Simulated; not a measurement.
`N[CH2][ZnH]` + `CN[SiH2]CCl` → `Cl[CH2][ZnH]` + `CN[SiH2]CN`  (redistribution)

Computed with an electronic-structure code on PBE0-D4/def2-TZVP structures; ΔE is electronic, products minus reactants. CCSD(T)/CBS adds triple-zeta CCSD(T) − MP2 to the extrapolated MP2 energy (def2 sets, frozen cores). DFT in def2-TZVPP. B3LYP here is the variant with VWN-RPA as its local correlation; programs differ in this. Scalar relativity is left out up to krypton. Each species was taken in one conformer, which may not be the lowest.

`N[CH2][ZnH]`:

```xyz
8

N    -1.199   -0.324    0.049
C     0.102    0.179    0.502
Zn    1.315    0.405   -1.025
H    -1.119   -1.262   -0.320
H    -1.859   -0.376    0.818
H     0.559   -0.404    1.315
H    -0.047    1.188    0.905
H     2.248    0.593   -2.243
```

`CN[SiH2]CCl`:

Cartesian coordinates in Å:
```
C -0.572 1.619 0.847
N 0.621 0.827 0.630
Si 0.590 -0.859 0.358
C -0.235 -1.391 -1.256
Cl 0.596 -0.610 -2.634
H -0.351 2.499 1.458
H -1.308 1.026 1.396
H -1.047 1.960 -0.082
H 1.379 1.346 0.218
H 1.991 -1.347 0.330
H -0.200 -1.503 1.447
H -1.284 -1.095 -1.303
H -0.180 -2.470 -1.409
```

`Cl[CH2][ZnH]`:

Cartesian coordinates in Å:
```
Cl 0.386 0.250 1.910
C -0.569 0.027 0.395
Zn 0.756 -0.099 -1.038
H -1.173 -0.869 0.536
H -1.239 0.882 0.320
H 1.839 -0.192 -2.123
```

`CN[SiH2]CN`:

Cartesian coordinates in Å:
```
C -1.735 0.802 0.785
N -0.482 1.256 0.219
Si 1.033 0.483 0.480
C 1.316 -0.909 -0.754
N 0.073 -1.668 -0.874
H -1.996 1.316 1.720
H -2.565 0.939 0.083
H -1.673 -0.265 1.004
H -0.477 2.231 -0.029
H 1.089 -0.099 1.852
H 2.092 1.521 0.324
H 2.095 -1.562 -0.345
H 1.704 -0.514 -1.706
H 0.178 -2.455 -1.501
H -0.653 -1.075 -1.259
```

| level | ΔE (kJ/mol) | difference from CCSD(T)/CBS |
| --- | --- | --- |
| PBE-D4 | -6.7 | 1.3 |
| r2SCAN-D4 | -8.6 | -0.6 |
| PBE0-D4 | -7.8 | 0.2 |
| B3LYP-D4 | -7.2 | 0.8 |
| ωB97X-V | -8.8 | -0.8 |
| ωB97M-V | -8.8 | -0.8 |
| B2PLYP | -7.1 | 0.9 |
| PBE | -6.2 | 1.8 |
| r2SCAN | -8.5 | -0.5 |
| PBE0 | -7.5 | 0.5 |
| B3LYP | -6.4 | 1.6 |
| HF/def2-TZVPP | -9.8 | -1.8 |
| MP2/def2-TZVPP | -6.6 | 1.4 |
| SCS-MP2/def2-TZVPP | -6.7 | 1.3 |
| CCSD/def2-TZVPP | -8.1 | -0.1 |
| CCSD(T)/def2-TZVPP | -7.9 | 0.1 |
| HF/def2-QZVPP | -9.6 | -1.6 |
| MP2/def2-QZVPP | -6.7 | 1.3 |
| SCS-MP2/def2-QZVPP | -6.8 | 1.2 |
| HF/CBS(def2) | -9.6 | -1.6 |
| MP2/CBS(def2) | -6.8 | 1.2 |
| CCSD/CBS(def2) | -8.2 | -0.2 |
| CCSD(T)/CBS | -8.0 | 0 |

Largest T1 diagnostic among the species: 0.014.

Wall-clock times of runs on species here (6 to 15 atoms): PBE-D4/def2-TZVPP single point (4 runs), 2.1 to 4 s each on 2 to 4 threads; B3LYP-D4/def2-TZVPP single point (4 runs), 4.1 to 8 s each on 2 to 4 threads; wB97X-V/def2-TZVPP single point (4 runs), 7 to 12 s each on 2 to 4 threads; wB97M-V/def2-TZVPP single point (4 runs), 10 to 19 s each on 2 to 4 threads; MP2/def2-QZVPP single point (2 runs), 32 to 44 s each on 4 threads; CCSD(T)/def2-TZVPP single point (2 runs), 4.4 to 20 min each on 4 threads. They ran on Arm Neoverse V1 or Arm Neoverse V2. The hosts were shared, so the times are rough. The program was a development build.
